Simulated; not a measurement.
The copper ion Cu4+, 25 electrons, occupied as [Ar] 3d7.

All-electron calculation, non-relativistic Kohn-Sham, LDA (Slater exchange, Perdew-Wang correlation), spin-unpolarised, spherical densities, point nucleus. Program: a radial shooting solver on a logarithmic mesh with Libxc functionals.

Energy parts (eV):
part                       energy
total                  -44436.026
kinetic                 44390.908
electron-nucleus      -104696.903
Hartree                 17561.359
exchange-correlation    -1691.390

Orbitals (lengths in bohr, moments of r in powers of bohr; r(90%) holds 90 % of the orbital's charge):
orbital  occ.  eigenvalue (eV)  r(90%)      <r>
1s          2        -8800.540  0.0943  0.05298
2s          2        -1110.673   0.370   0.2391
2p          6        -983.7281   0.340   0.2080
3s          2        -179.5461    1.06   0.7099
3p          6        -139.6377    1.12   0.7304
3d          7         -71.6733    1.33   0.8016

The highest occupied level is 3d at -71.673 eV. The density falls to 0.001 e/bohr^3 at r = 2.43 bohr. Summed over all electrons, <r^2> = 10.99 bohr^2, which gives a Langevin (diamagnetic) susceptibility term of -8.7 x 10^-6 cm^3/mol. Virial ratio -V/T = 2.00102. The electron density at the nucleus is 1.657e+04 e/bohr^3.

The calculation behind this took 0.06 s of wall time on one thread (processor not recorded).
